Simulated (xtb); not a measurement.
CdTe (SMILES [Cd]=[Te]), singlet, from a rough starting geometry (GFN-xTB shapes and energies of metal compounds can be far from the true ones).

Input for xtb:
```
$ xtb mol.xyz --gfn 2 --opt vtight --json

# file mol.xyz
2

Cd     0.11154010    -0.05356514    -1.27245221
Te    -0.08408138     0.06055793     1.27728771
```

Question: What does this run give for the total energy at the end of the optimisation, dipole moment, HOMO-LUMO gap?

Answer: 
| Property | Result |
|---|---|
| total energy at the end of the optimisation | -3.6634 Eh |
| dipole moment | 6.81 D |
| HOMO-LUMO gap | 2.49 eV |
